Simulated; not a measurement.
Mulliken charges of C₂H₂ClSi, SMILES `C#C[SiH]Cl` radical from r2SCAN/def2-TZVPP (PBE0-D4/def2-TZVP geometry).

```csv
atom,x (Å),y (Å),z (Å),charge (e)
C1,0.715,0.643,-1.492,-0.134
C2,0.339,0.174,-0.443,-0.269
Si3,-0.056,-0.632,1.121,0.451
Cl4,-1.814,-1.677,0.971,-0.222
H5,1.033,1.067,-2.418,0.220
H6,-0.174,0.361,2.216,-0.046
```

**Question.** By hand: the dipole of these point charges (1 e Å = 4.8032 D).

**Answer.** Σ q r = (0.426, 0.172, -0.025) e Å, of length 0.460 e Å = 2.21 D.

**Question.** How does the dipole of the full density compare? (An estimate is asked.)

**Answer.** The calculation gave: (0.223, 0.175, -0.131) e Å, 1.50 D; the point charges give 1.47 times that, at 27° from its direction.

Point charges leave out the atoms' own dipoles, such as those of lone pairs, and Mulliken's split depends on the basis, so the two needn't agree.

Wall-clock times of runs on this molecule (6 atoms): PBE0-D4/def2-TZVPP single point, 8.5 s; PBE0-D4/def2-TZVP relaxation, 58 s; PBE0-D4/def2-TZVP vibrational analysis, 2.8 min. They ran on 2 threads (processor not recorded). The program was a development build.
